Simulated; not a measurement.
The gradient vanishes at this geometry of YH2.

```xyz
3

Y      0.0000     0.0000     0.0000
H      0.0000     0.0000     2.0469
H      0.0000     0.0000    -2.0469
```
Charge 0, spin multiplicity 2.

Problem. Is this stationary point a minimum or a saddle point for PBE0-D3(BJ)/def2-TZVP with def2 ECPs, unrestricted? Give the evidence from the Hessian.

Solution. Saddle of order 2, 597i, 597i cm⁻¹. Modes (cm⁻¹): 597i, 597i, 1271, 1457. The lowest imaginary mode moves mainly H2, H3. Stepping along it and relaxing lowers the energy by 55.6 kJ/mol: the bonds are kept, in a shape that is bent, 115° (that point against this one: H–Y 1.96 against 2.05 Å; sorted bond angles differing by up to 65°), and the point group is then C2v (minimum). The finite-difference Hessian keeps the D3 coordination weights fixed. At the final point <S²> = 0.75. Spin–orbit coupling is left out, which matters for heavy atoms. The multiplicity was held at 2; other spin states were not compared, and one may lie lower.
